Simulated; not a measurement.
## Nudged elastic band run: Si$_{25}$H$_{11}$F$_{4}$

Input file:

```yaml
crystal:
  lattice:
    - [11.518769, 0.0, 0.0]
    - [3.83959, 6.650365, 0.0]
    - [0.0, 0.0, 19.868765]
  atoms:
    - { symbol: H, position: [0.1111111, 0.1666667, 0.0503303] }
    - { symbol: H, position: [0.4444444, 0.1666667, 0.0503303] }
    - { symbol: H, position: [0.7777778, 0.1666667, 0.0503303] }
    - { symbol: H, position: [0.1111111, 0.6666667, 0.0503303] }
    - { symbol: H, position: [0.4444444, 0.6666667, 0.0503303] }
    - { symbol: H, position: [0.7777778, 0.6666667, 0.0503303] }
    - { symbol: Si, position: [0.1111111, 0.1666667, 0.1258256] }
    - { symbol: Si, position: [0.4444444, 0.1666667, 0.1258256] }
    - { symbol: Si, position: [0.7777778, 0.1666667, 0.1258256] }
    - { symbol: Si, position: [0.1111111, 0.6666667, 0.1258256] }
    - { symbol: Si, position: [0.4444444, 0.6666667, 0.1258256] }
    - { symbol: Si, position: [0.7777778, 0.6666667, 0.1258256] }
    - { symbol: Si, position: [-0.11099697, 0.33366961, 0.16437642] }
    - { symbol: Si, position: [0.22208412, 0.33336507, 0.16407666] }
    - { symbol: Si, position: [0.55545742, 0.33348919, 0.16415236] }
    - { symbol: Si, position: [-0.11103662, 0.83282251, 0.16450117] }
    - { symbol: Si, position: [0.22235752, 0.83324452, 0.16394266] }
    - { symbol: Si, position: [0.5554114, 0.83338315, 0.16401276] }
    - { symbol: Si, position: [-0.11262167, 0.33583075, 0.28268355] }
    - { symbol: Si, position: [0.22095847, 0.33379366, 0.28207174] }
    - { symbol: Si, position: [0.55476458, 0.33398298, 0.2822163] }
    - { symbol: Si, position: [-0.11272753, 0.8333225, 0.28290866] }
    - { symbol: Si, position: [0.22244758, 0.83335614, 0.28212916] }
    - { symbol: Si, position: [0.55432938, 0.83454017, 0.28194054] }
    - { symbol: Si, position: [-0.00098216, 0.00080867, 0.31435424] }
    - { symbol: Si, position: [0.33243353, 0.00119042, 0.3208452] }
    - { symbol: Si, position: [0.66490573, 0.00114495, 0.32086234] }
    - { symbol: Si, position: [-0.00046091, 0.50035045, 0.32157132] }
    - { symbol: Si, position: [0.33217423, 0.49998934, 0.32020395] }
    - { symbol: Si, position: [0.66507029, 0.50178644, 0.32055561] }
    - { symbol: H, position: [0.33267065, 0.00102046, 0.39645159] }
    - { symbol: H, position: [0.66444054, 0.0005494, 0.39646875] }
    - { symbol: H, position: [0.00053497, 0.49916976, 0.39718309] }
    - { symbol: H, position: [0.33119364, 0.49986877, 0.39577952] }
    - { symbol: H, position: [0.6659812, 0.50275068, 0.39609723] }
    - { symbol: Si, position: [0.50582386, 0.42981615, 0.53300495] }
    - { symbol: F, position: [0.40517725, 0.34782018, 0.52642528] }
    - { symbol: F, position: [0.64485495, 0.2731915, 0.50106526] }
    - { symbol: F, position: [0.44703084, 0.63815881, 0.49557187] }
    - { symbol: F, position: [0.52640536, 0.45949785, 0.60977316] }
magnetization:
  spin_polarized: true
basis:
  ecutwfc: 420.0
kpoints:
  mp_grid: { grid: [2, 2, 1] }
hamiltonian:
  xc: pbe
  dispersion: d3bj
  pseudopotentials: { kind: paw, paw: { folder: soft_1 } }
scf:
  occupations: { method: gaussian, width: 0.02 }
  lower_state_search: "off"
neb:
  images: 5
  f_tol: 0.03
  initial_path: idpp
  max_iterations: 10
  constraints: [{ sites: [0, 1, 2, 3, 4, 5, 6, 7, 8, 9, 10, 11] }]
  final_atoms:
    - { symbol: H, position: [0.11111112, 0.16666666, 0.05033025] }
    - { symbol: H, position: [0.44444446, 0.16666666, 0.05033025] }
    - { symbol: H, position: [0.77777781, 0.16666666, 0.05033025] }
    - { symbol: H, position: [0.11111112, 0.66666663, 0.05033025] }
    - { symbol: H, position: [0.44444446, 0.66666663, 0.05033025] }
    - { symbol: H, position: [0.77777781, 0.66666663, 0.05033025] }
    - { symbol: Si, position: [0.11111112, 0.16666666, 0.12582564] }
    - { symbol: Si, position: [0.44444446, 0.16666666, 0.12582564] }
    - { symbol: Si, position: [0.77777781, 0.16666666, 0.12582564] }
    - { symbol: Si, position: [0.11111112, 0.66666663, 0.12582564] }
    - { symbol: Si, position: [0.44444446, 0.66666663, 0.12582564] }
    - { symbol: Si, position: [0.77777781, 0.66666663, 0.12582564] }
    - { symbol: Si, position: [-0.111027, 0.33369802, 0.16447745] }
    - { symbol: Si, position: [0.22211426, 0.33343155, 0.16424166] }
    - { symbol: Si, position: [0.55539115, 0.33348717, 0.16391207] }
    - { symbol: Si, position: [-0.11098169, 0.83276191, 0.16439843] }
    - { symbol: Si, position: [0.2223469, 0.83315743, 0.16380305] }
    - { symbol: Si, position: [0.55547846, 0.8333253, 0.16419173] }
    - { symbol: Si, position: [-0.11276486, 0.33568542, 0.2828486] }
    - { symbol: Si, position: [0.22093043, 0.33435934, 0.28236475] }
    - { symbol: Si, position: [0.55443197, 0.33401378, 0.28176693] }
    - { symbol: Si, position: [-0.11247172, 0.83292892, 0.28272602] }
    - { symbol: Si, position: [0.2225804, 0.83247544, 0.28189112] }
    - { symbol: Si, position: [0.55490774, 0.83376057, 0.28228687] }
    - { symbol: Si, position: [-0.00076767, 0.00044225, 0.31416413] }
    - { symbol: Si, position: [0.33231376, 0.00085121, 0.32020777] }
    - { symbol: Si, position: [0.66524358, 0.00161091, 0.32057004] }
    - { symbol: Si, position: [-0.00062759, 0.50027082, 0.3217237] }
    - { symbol: Si, position: [0.33258822, 0.49986845, 0.32078591] }
    - { symbol: Si, position: [0.66486533, 0.50059131, 0.32076265] }
    - { symbol: H, position: [0.33123564, -0.00028823, 0.39580633] }
    - { symbol: H, position: [0.66581917, 0.00321378, 0.39610203] }
    - { symbol: H, position: [0.00011137, 0.49988645, 0.39732857] }
    - { symbol: H, position: [0.33320624, 0.50062065, 0.39638937] }
    - { symbol: H, position: [0.66448373, 0.49939127, 0.39632129] }
    - { symbol: Si, position: [0.49962163, 0.93412517, 0.53266589] }
    - { symbol: F, position: [0.39311613, 0.86237536, 0.529566] }
    - { symbol: F, position: [0.6331076, 0.77348397, 0.49710213] }
    - { symbol: F, position: [0.4433152, 1.14357622, 0.49627175] }
    - { symbol: F, position: [0.52999385, 0.95630934, 0.60861527] }
  order_check: false
```

Run as:

```bash
$ dft run input.yaml --threads 4 --pin off --max-ram 10240MiB --backend cpu --events-out ev --progress --plain --runs-dir out
```

Output, in part (warnings, iteration lines):

```
NEB end point (image 0): max|allowed force component| = 2.372e-2 eV/Å (the criterion of neb.relax_end_points is 1.000e-2)
NEB end point (image 6): max|allowed force component| = 2.178e-2 eV/Å (the criterion of neb.relax_end_points is 1.000e-2)
NEB iter   1: max|band force component| = 1.964e0 eV/Å  barrier→ = 0.4162 eV  barrier← = 0.4178 eV  Δτ_max = 0.1964 Å  (73 SCF iters)
NEB iter   2: max|band force component| = 1.463e0 eV/Å  barrier→ = 0.1455 eV  barrier← = 0.1470 eV  Δτ_max = 0.1987 Å  (45 SCF iters)
NEB iter   3: max|band force component| = 6.467e-1 eV/Å  barrier→ = 0.0484 eV  barrier← = 0.0500 eV  Δτ_max = 0.2000 Å  (44 SCF iters)
NEB iter   4: max|band force component| = 9.225e-2 eV/Å  barrier→ = 0.0292 eV  barrier← = 0.0308 eV  CI = image 3  Δτ_max = 0.2000 Å  (39 SCF iters)
NEB iter   5: max|band force component| = 1.839e-1 eV/Å  barrier→ = 0.0226 eV  barrier← = 0.0241 eV  CI = image 2  Δτ_max = 0.1003 Å  (41 SCF iters)
NEB iter   6: max|band force component| = 1.000e-1 eV/Å  barrier→ = 0.0209 eV  barrier← = 0.0225 eV  CI = image 2  Δτ_max = 0.1001 Å  (35 SCF iters)
NEB iter   7: max|band force component| = 2.552e-2 eV/Å  barrier→ = 0.0202 eV  barrier← = 0.0218 eV  CI = image 2  Δτ_max = 0.0000 Å  (35 SCF iters)
```

The forces met the threshold. The order of the point at the top wasn't checked. Limits of this set-up: slab without dipole correction, a typed lattice constant that wasn't relaxed here.

Final band:

```json
{"image": "0", "path coordinate (Å)": "0.00", "energy (eV)": "0.000"}
{"image": "1", "path coordinate (Å)": "1.49", "energy (eV)": "0.007"}
{"image": "2", "path coordinate (Å)": "2.98", "energy (eV)": "0.020"}
{"image": "3", "path coordinate (Å)": "4.63", "energy (eV)": "0.010"}
{"image": "4", "path coordinate (Å)": "6.29", "energy (eV)": "0.006"}
{"image": "5", "path coordinate (Å)": "7.94", "energy (eV)": "0.000"}
{"image": "6", "path coordinate (Å)": "9.59", "energy (eV)": "-0.002"}
```

Time of the run: 8.2 min on 4 threads of Arm Neoverse V2, with other jobs on the host, peak memory 6.9 GiB.
